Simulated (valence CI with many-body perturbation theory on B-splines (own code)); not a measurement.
## Fr⁵⁶⁺: electric-dipole lines

Calculated by configuration interaction combined with many-body perturbation theory (CI+MBPT): three valence electrons over a frozen Dirac-Fock core [Ar] 3d10, a basis of 11 s, 11 p, 10 d, 8 f, 5 g, 2 h functions for each j, with the one-electron correlation potential Σ1 (screened to all orders), the two-electron term Σ2, the three-electron term Σ3, Breit, model QED; selected single and double excitations, second order for the rest, scaled by the run's own slope (own B-spline code, finite nucleus).

The last digits are not significant, and no measured levels were compared; by estimate large intervals hold to a few tenths of a per cent, small ones and those within an open d or f shell to about a per cent.

Lines 151 to 200 of 565 in falling wavelength, among levels below 10697 × 10³ cm⁻¹, chosen from the strongest by gf and those to the six lowest levels. Wavelengths and rates use the calculated energies. Electric multipoles are in the length gauge, E1 and E2 with the static RPA response of the core. Weak lines are less certain than strong ones. Lines between different terms over intervals too small for the method are left out, as are lines whose strength nearly cancels. Where a level lies close to another of its J and parity, the split of strength between their lines is uncertain. The highest levels of a list are the least certain.

Levels are named by their leading jj configuration (3d3/2^4 stands for four electrons in 3d with j = 3/2), which in mixed levels can hold well under half, so a name can repeat and another be missing. Letters in brackets count levels of one name in rising energy.

| λ vac (Å) | Upper | Lower | A (s⁻¹) | log gf | Branch % |
| --- | --- | --- | --- | --- | --- |
| 49.71 | (4s 4p1/2 4d5/2) J=3/2 | (4s 4p1/2 4p3/2) J=3/2 [b] | 1.35e+11 | -0.70 | 14.0 |
| 49.67 | (4s 4d3/2 4d5/2) J=7/2 [a] | (4s 4p3/2 4d3/2) J=5/2 [a] | 1.24e+11 | -0.43 | 5.1 |
| 49.66 | (4s 4d5/2^2) J=1/2 | (4s 4p3/2 4d5/2) J=3/2 [b] | 7.29e+11 | -0.27 | 49.0 |
| 49.65 | (4s 4d5/2 4f5/2) J=5/2 [a] | (4s 4d3/2 4d5/2) J=3/2 [b] | 1.65e+11 | -0.44 | 12.2 |
| 49.58 | (4p1/2 4d3/2 4d5/2) J=5/2 [a] | (4p1/2 4p3/2 4d3/2) J=5/2 [a] | 2.50e+11 | -0.26 | 34.1 |
| 49.57 | (4s 4d5/2 4f7/2) J=9/2 | (4s 4p3/2 4f7/2) J=7/2 [a] | 2.39e+11 | -0.06 | 25.1 |
| 49.54 | (4s 4d5/2^2) J=3/2 | (4s 4p3/2 4d5/2) J=1/2 | 5.24e+11 | -0.11 | 32.8 |
| 49.46 | (4p1/2 4d5/2^2) J=1/2 | (4s 4d3/2^2) J=3/2 | 3.25e+11 | -0.62 | 26.1 |
| 49.43 | (4s 4d5/2 4f5/2) J=7/2 [a] | (4s 4d3/2 4d5/2) J=5/2 [c] | 2.38e+11 | -0.16 | 17.7 |
| 49.39 | (4p1/2 4d3/2 4d5/2) J=3/2 [a] | (4p1/2 4p3/2 4d3/2) J=3/2 [a] | 3.42e+11 | -0.30 | 44.3 |
| 49.37 | (4p1/2^2 4d5/2) J=5/2 | (4p1/2^2 4p3/2) J=3/2 | 4.60e+11 | 0.00 | 73.1 |
| 49.35 | (4p1/2 4d5/2^2) J=1/2 | (4p1/2 4p3/2 4d5/2) J=1/2 | 2.95e+11 | -0.67 | 23.8 |
| 49.33 | (4p1/2 4p3/2 4d5/2) J=3/2 [b] | (4p1/2 4p3/2^2) J=1/2 | 3.05e+11 | -0.35 | 9.4 |
| 49.32 | (4p1/2 4d3/2 4d5/2) J=3/2 [b] | (4p1/2 4p3/2 4d3/2) J=3/2 [b] | 1.62e+11 | -0.63 | 4.5 |
| 49.32 | (4s 4d5/2 4f5/2) J=3/2 [b] | (4s 4p3/2 4f7/2) J=5/2 [a] | 1.67e+11 | -0.61 | 12.9 |
| 49.22 | (4s 4d5/2 4f5/2) J=9/2 | (4s 4p3/2 4f5/2) J=7/2 [a] | 6.32e+11 | 0.36 | 52.9 |
| 49.22 | (4s 4d3/2 4d5/2) J=3/2 [b] | (4s 4p3/2 4d3/2) J=3/2 [b] | 2.99e+11 | -0.36 | 12.3 |
| 49.20 | (4s 4p3/2 4d5/2) J=5/2 [a] | (4s 4p3/2^2) J=5/2 | 4.60e+11 | 0.00 | 46.8 |
| 49.16 | (4s 4d5/2 4f5/2) J=5/2 [a] | (4s 4d3/2 4d5/2) J=5/2 [c] | 1.30e+11 | -0.55 | 9.6 |
| 49.11 | (4p1/2 4d5/2^2) J=1/2 | (4p1/2 4p3/2 4d5/2) J=3/2 [b] | 5.32e+11 | -0.42 | 42.8 |
| 49.09 | (4s 4p3/2 4f7/2) J=5/2 [b] | (4s 4p3/2 4d5/2) J=5/2 [a] | 2.79e+11 | -0.22 | 11.4 |
| 49.09 | (4p1/2 4p3/2 4d5/2) J=1/2 | (4p1/2 4p3/2^2) J=1/2 | 7.18e+11 | -0.28 | 38.1 |
| 49.08 | (4s 4d3/2 4d5/2) J=5/2 [a] | (4s 4p3/2 4d3/2) J=5/2 [a] | 1.71e+11 | -0.43 | 6.2 |
| 49.02 | (4p1/2 4d3/2 4d5/2) J=1/2 | (4p1/2 4p3/2 4d3/2) J=1/2 [a] | 5.31e+11 | -0.42 | 66.5 |
| 49.02 | (4s 4d3/2 4d5/2) J=5/2 [a] | (4s 4p3/2 4d3/2) J=3/2 [a] | 1.58e+11 | -0.47 | 5.8 |
| 48.98 | (4s 4d3/2^2) J=3/2 | (4p1/2 4p3/2^2) J=1/2 | 2.03e+11 | -0.53 | 4.2 |
| 48.97 | (4s 4d5/2 4f5/2) J=11/2 | (4s 4p3/2 4f7/2) J=9/2 [a] | 5.17e+11 | 0.35 | 41.9 |
| 48.88 | (4s 4p3/2 4d5/2) J=1/2 | (4s 4p3/2^2) J=1/2 | 7.77e+11 | -0.25 | 72.4 |
| 48.71 | (4s 4d5/2^2) J=1/2 | (4s 4p3/2 4d5/2) J=1/2 | 3.77e+11 | -0.57 | 25.3 |
| 48.70 | (4s 4p1/2 4d5/2) J=7/2 | (4s 4p1/2 4p3/2) J=5/2 | 4.91e+11 | 0.15 | 94.4 |
| 48.64 | (4s 4d5/2 4f5/2) J=7/2 [a] | (4s 4d3/2 4d5/2) J=5/2 [b] | 4.30e+11 | 0.09 | 32.1 |
| 48.52 | (4s 4d5/2^2) J=9/2 | (4s 4p3/2 4d5/2) J=7/2 [a] | 6.72e+11 | 0.38 | 35.3 |
| 48.51 | (4s^2 4d5/2) J=5/2 | (4s^2 4p3/2) J=3/2 | 6.39e+11 | 0.13 | 100.0 |
| 48.48 | (4s 4d5/2 4f5/2) J=3/2 [a] | (4s 4p3/2 4f5/2) J=1/2 | 1.93e+11 | -0.57 | 13.5 |
| 48.43 | (4s 4d5/2 4f7/2) J=9/2 | (4s 4p3/2 4f7/2) J=9/2 [a] | 2.77e+11 | -0.01 | 29.2 |
| 48.35 | (4p3/2^2 4d5/2) J=3/2 | (4p3/2^3) J=3/2 | 1.07e+12 | 0.17 | 22.4 |
| 48.26 | (4s 4d5/2 4f5/2) J=5/2 [a] | (4s 4p3/2 4f5/2) J=3/2 [a] | 2.10e+11 | -0.36 | 15.5 |
| 48.23 | (4s 4d3/2 4d5/2) J=3/2 [a] | (4s 4p3/2 4d3/2) J=1/2 [a] | 3.23e+11 | -0.35 | 10.0 |
| 48.20 | (4s 4d3/2 4d5/2) J=3/2 [a] | (4s 4p3/2 4d3/2) J=3/2 [a] | 2.51e+11 | -0.46 | 7.8 |
| 48.19 | (4p1/2 4p3/2 4d5/2) J=7/2 [b] | (4p1/2 4p3/2^2) J=5/2 | 9.43e+11 | 0.42 | 44.9 |
| 48.17 | (4s 4d5/2 4f5/2) J=9/2 | (4s 4d3/2 4d5/2) J=7/2 [b] | 1.42e+11 | -0.31 | 11.9 |
| 48.11 | (4s 4p1/2 4d5/2) J=5/2 [a] | (4s 4p1/2 4p3/2) J=3/2 [a] | 6.21e+11 | 0.11 | 95.2 |
| 48.10 | (4s 4p1/2 4f5/2) J=5/2 [b] | (4s 4p1/2 4d3/2) J=3/2 [b] | 2.64e+11 | -0.26 | 51.0 |
| 48.09 | (4p1/2 4p3/2 4d5/2) J=5/2 [b] | (4p1/2 4p3/2^2) J=5/2 | 1.53e+11 | -0.50 | 5.5 |
| 48.03 | (4s 4d5/2^2) J=7/2 | (4s 4p3/2 4d5/2) J=7/2 [b] | 2.22e+11 | -0.21 | 10.6 |
| 48.02 | (4s 4d5/2 4f5/2) J=1/2 | (4s 4p3/2 4f5/2) J=1/2 | 5.44e+11 | -0.42 | 41.3 |
| 47.97 | (4s 4d5/2 4f5/2) J=7/2 [b] | (4s 4d3/2 4d5/2) J=5/2 [c] | 2.38e+11 | -0.18 | 17.2 |
| 47.95 | (4s 4p3/2 4d5/2) J=3/2 [b] | (4s 4p3/2^2) J=1/2 | 5.93e+11 | -0.09 | 19.9 |
| 47.95 | (4p1/2 4p3/2 4f5/2) J=5/2 [b] | (4p1/2 4p3/2 4d3/2) J=3/2 [b] | 5.42e+11 | 0.05 | 22.9 |
| 47.94 | (4s 4p3/2 4d5/2) J=5/2 [b] | (4s 4p3/2^2) J=3/2 | 1.20e+12 | 0.39 | 35.2 |

Run time: the calculation behind this took 1.7 min of wall time on one thread of Arm Neoverse V1. The host was shared with other jobs, which can slow a run.
